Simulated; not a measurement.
All-electron atom: Kr in [Kr].

Method: scalar-relativistic Kohn-Sham, BLYP, spin-polarised, spherical densities, finite nucleus; Fermi nuclear charge, rms radius 4.1884 fm; computed with a radial shooting solver on a logarithmic mesh with Libxc functionals.

Energy parts (hartree):
total: -2790.68962
kinetic: 2854.62284
electron-nucleus: -6730.50281
Hartree: 1182.10710
exchange-correlation: -96.91675

Orbitals (lengths in bohr, moments of r in powers of bohr):
orbital  occ.  eigenvalue (hartree)     <r^2>
1s          2             -520.4274  0.002318
2s          2             -68.52832   0.03971
2p          6             -60.60113   0.03136
3s          2              -9.68783    0.3236
3p          6              -7.16491    0.3423
3d         10              -2.98771    0.3814
4s          2              -0.84287     2.825
4p          6              -0.33415     4.503

The highest occupied level is 4p at -9.093 eV. For comparison, the ionisation energy in NIST's Atomic Spectra Database is 14.000 eV (measured). In exact Kohn-Sham theory the highest level is minus the ionisation energy, but local and semilocal functionals leave it too shallow, through self-interaction and a potential that decays too fast; potentials with the right tail come closer.

Timing: the calculation behind this took 0.16 s of wall time on one thread (processor not recorded).
